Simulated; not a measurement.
Q: Neutral einsteinium is in [Rn] 5f11 7s2. All-electron calculation, scalar-relativistic Kohn-Sham, r2SCAN, spin-polarised, spherical densities, finite nucleus; meta-GGA in the generalised Kohn-Sham scheme; Fermi nuclear charge, rms radius of each element as measured or else 0.836 A^(1/3) + 0.57 fm. Program: a radial shooting solver on a logarithmic mesh with Libxc functionals. Open shells are filled with parallel spins first. One electron is removed from 6s, 7s, 5f, 6p in turn, with full relaxation. Which removal costs least, and what does each cost?

A: 7s 6.128 eV; 5f 9.236 eV; 6p 29.429 eV; 6s 63.452 eV. The 7s electron leaves first.

Run times: 5 timed runs behind this needed 0.26 to 2.9 s of wall time each (median 0.27 s), on one thread (processor not recorded).
